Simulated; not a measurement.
Coulomb parameter of the 4d shell of the silver ion Ag3+ in the model configuration [Kr] 4d7 5p1, as a second difference U = [E(n + 0.5) + E(n - 0.5) - 2 E(n)] / (0.5)^2 with all orbitals relaxed. "Bare": the charge of the atom changes with n. "Screened": the 5p shell takes up the change at fixed total charge, which measures U(4d,4d) + U(5p,5p) - 2 U(4d,5p). Calculated with a radial shooting solver on a logarithmic mesh with Libxc functionals: Dirac Kohn-Sham, PBEsol, spin-unpolarised, spherical densities, point nucleus; open shells are shared between the two j in proportion to 2j + 1. Estimate both.

Answer. U(bare) = 15.765 eV, U(screened by 5p) = 3.352 eV.

Run times: 5 timed runs behind this needed 0.16 to 0.22 s of wall time each (median 0.17 s), on one thread (processor not recorded).
